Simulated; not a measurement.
```xyz
13

C     0.343    0.331    1.652
Si   -0.324    0.181   -0.074
C    -0.118   -1.500   -0.833
N     0.450    1.337   -1.069
Cl   -2.385    0.501    0.073
H     1.415    0.118    1.669
H    -0.163   -0.367    2.322
H     0.186    1.339    2.044
H     0.940   -1.768   -0.889
H    -0.533   -1.524   -1.843
H    -0.640   -2.255   -0.242
H     0.292    1.319   -2.064
H     0.537    2.289   -0.747
```

Total charge 0; spin multiplicity 1.

(1) List the r2SCAN/def2-TZVPP orbital energies in eV. (Estimate.)

Answers

(1) The calculation gave: Occupied: -2752.57, -1791.56, -384.83, -272.60, -272.60, -253.98, -192.50, -192.38, -192.38, -141.87, -96.79, -96.71, -96.68, -22.36, -20.72, -18.39, -17.92, -12.79, -12.59, -10.93, -10.61, -10.20, -10.03, -9.63, -8.80, -8.40, -7.71, -7.25, -6.54. Lowest empty: 0.72, 1.48, 1.51, 1.89, 2.44, 2.62, 2.89, 3.22.
